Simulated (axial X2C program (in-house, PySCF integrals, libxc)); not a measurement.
## FlH: a run with one poor setting

All values were computed with an in-house all-electron X2C program for linear molecules (integrals from PySCF). Two-component (2c) means X2C with spin–orbit coupling and atomic mean-field two-electron Coulomb and Gaunt terms. Basis: Fl dyall-v2z [12s14p11d7f], H dyall-v2z [5s1p] (cores contracted in-house); Gaussian nuclei, density fitting, unrestricted open shells. Masses: Fl 289 u (mass number), H 1.008 u.

One setting of this run was spoiled on purpose, so its numbers are not properties of FlH. Level: PBE0, 2c; state Ω = 3/2 (⟨Sz⟩ = 0.71, ⟨Lz⟩ = 0.79 at PBE0).

```json
{"R (Å)": "1.772", "E − E(lowest point) (eV)": "0.0000", "SCF iterations": "11"}
{"R (Å)": "1.833", "E − E(lowest point) (eV)": "0.0141", "SCF iterations": "11"}
{"R (Å)": "1.917", "E − E(lowest point) (eV)": "0.0797", "SCF iterations": "11"}
{"R (Å)": "1.981", "E − E(lowest point) (eV)": "0.1541", "SCF iterations": "11"}
{"R (Å)": "2.044", "E − E(lowest point) (eV)": "0.2432", "SCF iterations": "11"}
{"R (Å)": "2.107", "E − E(lowest point) (eV)": "0.3411", "SCF iterations": "4"}
{"R (Å)": "2.181", "E − E(lowest point) (eV)": "0.4575", "SCF iterations": "12"}
{"R (Å)": "2.255", "E − E(lowest point) (eV)": "0.5668", "SCF iterations": "12"}
{"R (Å)": "2.349", "E − E(lowest point) (eV)": "0.6884", "SCF iterations": "11"}
{"R (Å)": "2.465", "E − E(lowest point) (eV)": "0.8075", "SCF iterations": "10"}
{"R (Å)": "2.634", "E − E(lowest point) (eV)": "0.9321", "SCF iterations": "10"}
```

PBE0 search, energies from the determinant that was followed:

| ΔE (eV) | state | electrons beyond evenly filled partner blocks | electrons in ±ω = 1/2, 3/2, 5/2, 7/2 |
| --- | --- | --- | --- |
| 0.00 | Ω = 3/2 | ω = 3/2 | 60 35 16 4 |
| 1.39 | Ω = 1/2 | 2 × ω = -1/2, ω = 3/2 | 60 35 16 4 |
| 1.74 | Ω = 5/2 | 2 × ω = 1/2, ω = 3/2 | 60 35 16 4 |
| 2.71 | Ω = 3/2 | 3 × ω = 1/2 | 61 34 16 4 |
| 5.34 | Ω = 1/2 | ω = 1/2 | 59 36 16 4 |
| -2.78 | Ω = 1/2 | ω = 1/2 | 61 34 16 4 |

Which setting was spoiled?
A. virtual space cut too low
B. integration grid too coarse
C. too few iterations allowed
D. an excited determinant was followed
E. density fitting set too sparse

D. An excited determinant was followed: a lower determinant stands in the search.

Timing: of two timed runs behind this (inputs of 2 atoms), the shorter took 7.1 s of wall time and the longer 24 s, on one thread of Intel Xeon at 2.3 GHz. The hosts were shared with other jobs, which can slow a run.
